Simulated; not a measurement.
All-electron atom: the nobelium ion No63+ in [Kr] 4d3.

Calculated with a radial shooting solver on a logarithmic mesh with Libxc functionals: scalar-relativistic Kohn-Sham, PBEsol, spin-polarised, spherical densities, finite nucleus; open shells are filled with parallel spins first (spin-orbit coupling, left out, can overturn this in heavy ions); Fermi nuclear charge, rms radius 5.9 fm (estimated from 0.836 A^(1/3) + 0.57 fm).

Energy parts (Ry):
part                        energy
total                  -66447.1340
kinetic                 83588.3238
electron-nucleus      -160674.6853
Hartree                 11451.6365
exchange-correlation     -812.4091

Orbitals (lengths in bohr, moments of r in powers of bohr):
orbital,occ.,eigenvalue (Ry),<1/r>
1s up,1,-11294.97,149.8
1s down,1,-11294.95,149.8
2s up,1,-2423.914,35.40
2s down,1,-2423.528,35.41
2p up,3,-1986.570,27.64
2p down,3,-1986.221,27.65
3s up,1,-827.0538,13.05
3s down,1,-826.8248,13.05
3p up,3,-707.1390,10.93
3p down,3,-706.8851,10.93
3d up,5,-622.2208,9.992
3d down,5,-621.8656,9.992
4s up,1,-388.8743,6.234
4s down,1,-387.8738,6.234
4p up,3,-345.1208,5.444
4p down,3,-344.1350,5.441
4d up,3,-311.3495,5.030
4d down,0,-310.3584,5.029

The highest occupied level is 4d up at -4236.1 eV. The electron density at the nucleus is 1.634e+07 e/bohr^3 (large components only). Spin moment in Bohr magnetons: 3. The spin density at the nucleus is -268.1 e/bohr^3 (1s -28.9, 2s -220.1, 3s 4.3, 4s -23.4). For comparison, the ionisation energy in NIST's Atomic Spectra Database is 4320 eV (theoretical). In exact Kohn-Sham theory the highest level is minus the ionisation energy, but local and semilocal functionals leave it too shallow, through self-interaction and a potential that decays too fast; potentials with the right tail come closer. The density falls to 0.001 e/bohr^3 at r = 0.74 bohr.

Cost: the run behind this took 0.2 s on one thread (processor not recorded).
